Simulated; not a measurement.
Results at the PBE0-D4/def2-TZVP geometry: size of the dipole moment (PBE/def2-TZVPP) 3.96 D; HOMO–LUMO gap (ωB97M-V/def2-TZVPP) 10.45 eV; size of the dipole moment (ωB97M-V/def2-TZVPP) 4.24 D.

Q: Which molecule gave them?
A. `COC1(O)BC1`
B. `OC(F)(F)[SiH2]Cl`
C. `FC1(Cl)[CH2][AlH][O]1`
D. `C1[O][GeH2][SiH2]1`

A: C. The others give `C1[O][GeH2][SiH2]1`: 1.45, 11.04, 1.76; `OC(F)(F)[SiH2]Cl`: 0.86, 13.10, 0.83; `COC1(O)BC1`: 0.60, 9.59, 0.42.

Wall times of runs on species here: PBE0-D4/def2-TZVP vibrational analysis (2 runs), 73 s to 1.8 min each. They ran on 4 threads of Intel Xeon 6975P-C. Shared hosts; development build.
